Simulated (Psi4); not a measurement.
CBCl$_{2}$NO, singlet, at a GFN2-xTB geometry.

The Psi4 input:
```
memory 2 GB

molecule mol {
0 1
B    -0.357866    0.211830   -0.149749
Cl   -1.710186   -0.850064   -0.044050
Cl   -0.523210    1.805811   -0.758438
N     0.902475   -0.223941    0.265760
C     1.848083   -0.823973    0.675981
O     2.793903   -1.349428    1.059354
}

set {
  basis def2-svp
  reference rhf
  freeze_core true
}

energy('mp2')
print_variables()
```

Question: Estimate the total energy that Psi4 with MP2/def2-SVP returns for this input.

Answer: -1111.3622 Eh

Question: What is the computed MP2 correlation energy (MP2/def2-SVP)?

Answer: -0.7962 Eh
